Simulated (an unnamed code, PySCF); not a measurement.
Energy difference R1 → P1, each structure at its B3LYP-D3(BJ)/def2-TZVP stationary point, reached from a drawn start; harmonic modes at that level show minima.
R1, H8O2SiSn (SMILES O.[SiH3][O][SnH3]) (charge 0, multiplicity 1):
```tsv
atom	x (Å)	y (Å)	z (Å)
Si	-1.8928	0.6763	0.0793
O	-0.4022	0.0107	-0.0472
Sn	1.4113	0.5838	0.5882
H	-1.9446	2.0173	-0.5575
H	-2.8600	-0.2184	-0.5985
H	-2.2937	0.8328	1.5012
H	1.9928	-0.6912	1.5520
H	2.3205	0.9517	-0.7979
H	1.0673	1.9789	1.5273
O	1.1664	-1.8901	-1.2740
H	0.3152	-1.4719	-1.0622
H	1.1198	-2.7798	-0.9106
```
P1, H8O2SiSn (SMILES O[SiH3].[OH][SnH3]) (charge 0, multiplicity 1):
```csv
atom,x (Å),y (Å),z (Å)
O,0.0910,-1.5535,0.6554
Sn,-1.8631,-1.1385,0.4401
H,0.3045,-2.4914,0.6411
H,-1.9351,0.5056,0.8557
H,-2.6798,-2.1622,1.5417
H,-2.2862,-1.4789,-1.1775
Si,1.5160,1.7568,-0.4812
O,0.9329,0.3425,-1.0766
H,1.5182,2.7250,-1.5994
H,2.8971,1.6206,0.0489
H,0.6650,2.2893,0.6160
H,0.8394,-0.4154,-0.4642
```

P less R. No zero-point or thermal terms; no spin–orbit coupling. One arrangement of each flexible species, with no search for the lowest. No counterpoise correction.

Frozen-core correlation throughout. In cc and def2 sets filled d and f shells under p-block atoms count as core.

Programs: unnamed code (Gaussian orbitals); PySCF for the D3/D4 terms. Each number belongs to the level named beside it. Elements past Kr take the def2 small-core potentials, without spin–orbit coupling.

| level | reaction energy (kJ/mol) |
|---|---|
| HF/def2-SVPD | 18.3 |
| HF/def2-TZVPPD | 14.6 |
| revPBE-D4/def2-TZVPPD | 8.4 |
| r2SCAN-D4/def2-TZVPPD | 11.1 |
| B3LYP-D4/def2-TZVPPD | 10.5 |
| PBE0-D4/def2-TZVPPD | 10.5 |
| B2PLYP-D4/def2-TZVPPD | 11.9 |
| CCSD/def2-TZVPPD | 15.8 |
| CCSD(T)/def2-TZVPPD | ? |

Task: What belongs in the gaps?

Result: 
- CCSD(T)/def2-TZVPPD, reaction energy (kJ/mol): 15.7

The unnamed code is a quantum-chemistry and plane-wave program.
